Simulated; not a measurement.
Program: an electronic-structure code. Geometries: PBE0-D4/def2-TZVP. ΔE: electronic, gas phase. CCSD(T)/CBS adds triple-zeta CCSD(T) − MP2 to the extrapolated MP2 energy (def2 sets, frozen cores). Double bonds are as drawn, so ΔE can hold a change between cis and trans. DFT in def2-TZVPP. B3LYP here is the variant with VWN-RPA as its local correlation; programs differ in this. Elements past krypton have def2 core potentials. For I outer-core shells are correlated without core-valence functions, which leaves a few kJ/mol of doubt a bond. Each species was taken in one conformer, which may not be the lowest.

Reaction (redistribution): `C=C[SiH2]I` + `O[SiH2]/C=C/[SiH3]` → `C=C[SiH2][SiH2]O` + `[SiH3]/C=C/I`

`C=C[SiH2]I`:

```xyz
9

C    -0.156   -1.458    0.622
C     0.493   -0.562   -0.117
Si   -0.232    1.096   -0.500
I     1.151    2.862    0.484
H     0.264   -2.434    0.846
H    -1.138   -1.253    1.039
H     1.478   -0.811   -0.505
H    -0.271    1.366   -1.957
H    -1.590    1.193    0.087
```

`O[SiH2]/C=C/[SiH3]`:

```xyz
13

O     0.109   -2.396    1.313
Si    1.070   -1.069    1.489
C     0.552    0.292    0.328
C    -0.400    0.137   -0.600
Si   -0.938    1.484   -1.768
H    -0.766   -2.364    1.700
H     2.451   -1.517    1.186
H     1.019   -0.550    2.886
H     1.046    1.262    0.411
H    -0.882   -0.839   -0.678
H    -2.389    1.771   -1.606
H    -0.716    1.075   -3.182
H    -0.155    2.715   -1.479
```

`C=C[SiH2][SiH2]O`:

```xyz
13

C     1.435   -2.141    0.088
C     1.296   -0.838   -0.144
Si   -0.161   -0.102   -1.037
Si   -1.388    1.279    0.403
O    -0.318    2.399    0.988
H     0.704   -2.865   -0.259
H     2.284   -2.542    0.635
H     2.061   -0.161    0.234
H    -1.041   -1.203   -1.524
H     0.288    0.704   -2.208
H    -1.989    0.484    1.515
H    -2.524    1.942   -0.306
H    -0.649    3.044    1.615
```

`[SiH3]/C=C/I`:

Z-matrix (Å, degrees):
```
Si
C 1 1.863
H 1 1.486 2 108.7
H 1 1.487 2 110.4 3 120.3
H 1 1.487 2 110.4 3 -120.3
C 2 1.324 1 120.9 3 -0.1
H 2 1.087 1 119.6 3 179.9
I 6 2.085 2 124.4 1 -180.0
H 6 1.084 2 123.8 1 0.0
```

Task: Is it downhill or uphill in electronic energy at CCSD(T)/CBS, and by how much? (Estimate.)

Result: The calculation gave: Uphill: ΔE = +139.8 kJ/mol.

Task: What do these levels give: PBE0-D4, B3LYP-D4, ωB97X-V, B2PLYP, PBE, r2SCAN, MP2/def2-TZVPP, CCSD/def2-TZVPP, CCSD(T)/def2-TZVPP, HF/def2-QZVPP, HF/CBS(def2), CCSD/CBS(def2)? (An estimate is asked.)

Result: Computed: PBE0-D4 132.6, B3LYP-D4 133.5, ωB97X-V 138.2, B2PLYP 137.2, PBE 120.4, r2SCAN 135.2, MP2/def2-TZVPP 143.0, CCSD/def2-TZVPP 138.2, CCSD(T)/def2-TZVPP 134.6, HF/def2-QZVPP 159.2, HF/CBS(def2) 159.2, CCSD/CBS(def2) 143.3 kJ/mol.

Largest T1 diagnostic among the species: 0.012.

From PBE to PBE0 (25 % exact exchange), in def2-TZVPP and without D4, ΔE moves by +11.8 kJ/mol. In def2-TZVPP, CCSD(T) changes the Hartree–Fock value by −24.4 kJ/mol (the triples alone add −3.6 kJ/mol) and MP2 changes it by −16.0 kJ/mol.

Wall-clock times of runs on species here (9 to 13 atoms): PBE0-D4/def2-TZVPP single point (4 runs), 1.5 to 3.5 s each; B3LYP-D4/def2-TZVPP single point (4 runs), 2.4 to 6 s each; wB97X-V/def2-TZVPP single point (4 runs), 4.3 to 9 s each; PBE0-D4/def2-TZVP relaxation (4 runs), 9.5 to 30 s each; CCSD(T)/def2-TZVPP single point (4 runs), 34 s to 4.1 min each; PBE0-D4/def2-TZVP vibrational analysis (2 runs), 1.8 to 2.9 min each. They ran on 4 threads of Arm Neoverse V1 or Intel Xeon 6975P-C (where recorded). Some hosts were shared with other jobs. The program was a development build.
